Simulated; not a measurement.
Values are calculated unless marked as measured or tabulated.
Numerical settings for neutral tennessine, [Rn] 5f14 6d10 7s2 7p5. Code: a radial shooting solver on a logarithmic mesh with Libxc functionals. Model: Dirac Kohn-Sham, BLYP, spin-unpolarised, spherical densities, point nucleus; open shells fill j = l - 1/2 first. The defaults (mesh step 0.008 in ln r, mesh end at 40 bohr or more with all orbitals vanishing there, Anderson mixing 0.5 over 9 steps, residual threshold near 1e-9 with the energy settled to 1e-9 hartree or 1e-11 of itself, here a cap of 73 iterations) give E = -53842.421 hartree and 7p3/2 at -4.422 eV in 15 iterations. Run on one thread of a shared host, so times are rough (Intel(R) Xeon(R) 6975P-C): 0.2 s of CPU time, 0.2 s wall, 15 iterations on 2728 mesh points. Changes against that run (0 stands for a change within the tolerance of the run):

[
 {"setting": "mesh step in ln r 0.08", "iterations": "2", "converged": "no", "E (mhartree)": "diverged", "e(7p3/2) (meV)": "-", "CPU (s)": "0.05"},
 {"setting": "mesh step in ln r 0.03", "iterations": "15", "converged": "yes", "E (mhartree)": "+0.0615", "e(7p3/2) (meV)": "0", "CPU (s)": "0.06"},
 {"setting": "mesh step in ln r 0.012", "iterations": "15", "converged": "yes", "E (mhartree)": "0", "e(7p3/2) (meV)": "0", "CPU (s)": "0.14"},
 {"setting": "mesh end (bohr) 20", "iterations": "15", "converged": "yes", "E (mhartree)": "0", "e(7p3/2) (meV)": "0", "CPU (s)": "0.19"},
 {"setting": "mesh end (bohr) 5", "iterations": "14", "converged": "yes", "E (mhartree)": "+211", "e(7p3/2) (meV)": "+3.82e+03", "CPU (s)": "0.18"},
 {"setting": "residual threshold 0.001", "iterations": "8", "converged": "yes", "E (mhartree)": "0", "e(7p3/2) (meV)": "+0.434", "CPU (s)": "0.14"},
 {"setting": "residual threshold 1e-05", "iterations": "11", "converged": "yes", "E (mhartree)": "0", "e(7p3/2) (meV)": "-0.122", "CPU (s)": "0.17"},
 {"setting": "mixing 0.05", "iterations": "21", "converged": "yes", "E (mhartree)": "0", "e(7p3/2) (meV)": "0", "CPU (s)": "0.28"},
 {"setting": "linear mixing, mixing 0.05", "iterations": "73", "converged": "no", "E (mhartree)": "+2.2", "e(7p3/2) (meV)": "-72.9", "CPU (s)": "0.85"},
 {"setting": "linear mixing, mixing 0.5", "iterations": "31", "converged": "yes", "E (mhartree)": "0", "e(7p3/2) (meV)": "0", "CPU (s)": "0.33"},
 {"setting": "mixing history 2", "iterations": "22", "converged": "yes", "E (mhartree)": "0", "e(7p3/2) (meV)": "0", "CPU (s)": "0.25"},
 {"setting": "iteration cap 3", "iterations": "3", "converged": "no", "E (mhartree)": "+47.2", "e(7p3/2) (meV)": "-476", "CPU (s)": "0.07"}
]

Settings that end as converged yet miss the energy by more than 1 mhartree: mesh end (bohr) 5 (+0.211 hartree). A mesh that ends early acts as a hard wall.
